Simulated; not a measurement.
Consider the redistribution: `S[SiH]1BO1` + `B[SiH](B)[SiH2]C` → `B[SiH]1BO1` + `B[SiH](S)[SiH2]C`.

Computed with an electronic-structure code on PBE0-D4/def2-TZVP structures; ΔE is electronic, products minus reactants. CBS: MP2 limit from def2 TZ/QZ plus the TZ coupled-cluster correction, frozen cores. DFT in def2-TZVPP. B3LYP here is the variant with VWN-RPA as its local correlation; programs differ in this. One conformer a species, not always the lowest.

Question: Is it downhill or uphill in electronic energy at CCSD(T)/CBS, and by how much? (Estimate.)

Answer: Computed: Uphill: ΔE = +2.6 kcal/mol.

Question: What do these levels give: r2SCAN-D4, B2PLYP, PBE0, B3LYP, HF/def2-TZVPP, SCS-MP2/def2-TZVPP, CCSD/def2-TZVPP, HF/def2-QZVPP, MP2/def2-QZVPP, SCS-MP2/def2-QZVPP, HF/CBS(def2), CCSD/CBS(def2)? (Best estimate.)

Answer: The calculation gave: r2SCAN-D4 2.2, B2PLYP 2.1, PBE0 2.3, B3LYP 1.1, HF/def2-TZVPP 0.6, SCS-MP2/def2-TZVPP 3.1, CCSD/def2-TZVPP 2.6, HF/def2-QZVPP 0.6, MP2/def2-QZVPP 3.8, SCS-MP2/def2-QZVPP 2.9, HF/CBS(def2) 0.6, CCSD/CBS(def2) 2.4 kcal/mol.

Largest T1 diagnostic among the species: 0.021, so the coupled-cluster value is less sure than usual.

In def2-TZVPP, CCSD(T) changes the Hartree–Fock value by +2.1 kcal/mol (the triples alone add +0.2 kcal/mol) and MP2 changes it by +3.2 kcal/mol.

Wall times of runs on species here (7 to 15 atoms): PBE0-D4/def2-TZVPP single point (4 runs), 2.5 to 5.5 s each; MP2/def2-QZVPP single point (4 runs), 17 to 44 s each; PBE0-D4/def2-TZVP relaxation (4 runs), 29 to 64 s each; CCSD(T)/def2-TZVPP single point (4 runs), 41 s to 20 min each. They ran on 2 to 4 threads of various Arm Neoverse and Intel Xeon processors. The hosts were shared, and the program was a development build.
